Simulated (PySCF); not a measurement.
Spectrum to structure. Computed with PySCF 2.14.0, density-fitted response routines, TDDFT CAM-B3LYP/def2-SVPD, vertical, gas phase, core orbitals frozen in the response. Geometries: GFN2-xTB, one conformer each.

| state | E (eV) | λ (nm) | f |
| --- | --- | --- | --- |
| S1 | 5.36 | 231.3 | 0.0000 |
| S2 | 5.87 | 211.2 | 0.333 |
| S3 | 6.40 | 193.7 | 0.0002 |
| S4 | 6.77 | 183.2 | 0.0008 |
| S5 | 7.35 | 168.6 | 0.092 |
| S6 | 7.56 | 164.1 | 0.0061 |
| S7 | 7.63 | 162.4 | 0.049 |
| S8 | 7.64 | 162.3 | 0.0001 |

Question: Which candidate is it?
A. `N#C/C([SiH3])=C\[SiH2]F`
B. `N#C[SiH2]/C=C(\F)[SiH3]`
C. `C=CC[Si@@H](O)N[SiH3]`
D. `C=C[C@](C)(F)C#CC`

Answer: A. Its S1, at 5.36 eV, is the lowest among the candidates; the nearest of the others has S1 at 6.26 eV. S1 is HOMO-1→LUMO (97%). Löwdin shares by element: HOMO carbon 64%, nitrogen 18% (atoms not listed hold the other 19%); LUMO carbon 66%, nitrogen 12% (atoms not listed hold the other 22%). At the same level the other candidates give, for their lowest levels:
- `N#C[SiH2]/C=C(\F)[SiH3]`: 6.50 eV (f 0.492); 6.66 eV (f 0.000); 7.17 eV (f 0.002); 7.24 eV (f 0.001); 7.37 eV (f 0.000); T1 4.02 eV; HOMO -9.65, LUMO -0.33 eV
- `C=C[C@](C)(F)C#CC`: 6.26 eV (f 0.001); 6.70 eV (f 0.003); 6.91 eV (f 0.025); 7.09 eV (f 0.010); 7.35 eV (f 0.019); T1 4.52 eV; HOMO -8.83, LUMO 1.12 eV
- `C=CC[Si@@H](O)N[SiH3]`: 6.44 eV (f 0.001); 6.68 eV (f 0.246); 6.87 eV (f 0.089); 7.04 eV (f 0.025); 7.37 eV (f 0.024); T1 4.33 eV; HOMO -8.49, LUMO 0.93 eV

The values belong to the conformer `[N:1]#[C:2]/[C:3]([SiH3:4])=[CH:5]\[SiH2:6][F:7]`: C3–C5–Si6–F7 180°.
Triplets come from the Tamm–Dancoff approximation.

Run times: 4 timed runs behind this (TDDFT CAM-B3LYP/def2-SVPD; inputs of 13 to 18 atoms) needed 42 to 99 s of wall time each, on one thread of Arm Neoverse N1 or Arm Neoverse V2. The hosts were shared with other jobs, which can slow a run.
